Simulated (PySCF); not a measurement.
Gas-phase reaction: 2 CF3Br ⇌ Br2 + F2 + 2 CF2

Computed with PySCF (xtb for GFN2) and rigid-rotor harmonic-oscillator thermochemistry at 1 bar. † marks an energy on the PBE0/def2-TZVP geometry and frequencies; other levels use their own. MP2 and CCSD(T) freeze the core. All species are closed-shell singlets. Br: all electrons, no relativistic terms. MP2 isn't extrapolated to the basis-set limit. CCSD(T) isn't extrapolated to the basis-set limit.

CCSD(T)/def2-SVP† gives ΔH°(298 K) = 957 kJ.

**Question.** What do HF/def2-TZVP†, GFN2-xTB, MP2/def2-TZVPP† give?

**Answer.** HF/def2-TZVP†: 933 kJ; GFN2-xTB: 926 kJ; MP2/def2-TZVPP†: 1016 kJ. For scale, ΔH°(298 K) is 957 kJ at this level, 952 kJ at ωB97M-V/def2-TZVP†, and runs from 859 to 1094 kJ over the 20 levels computed.
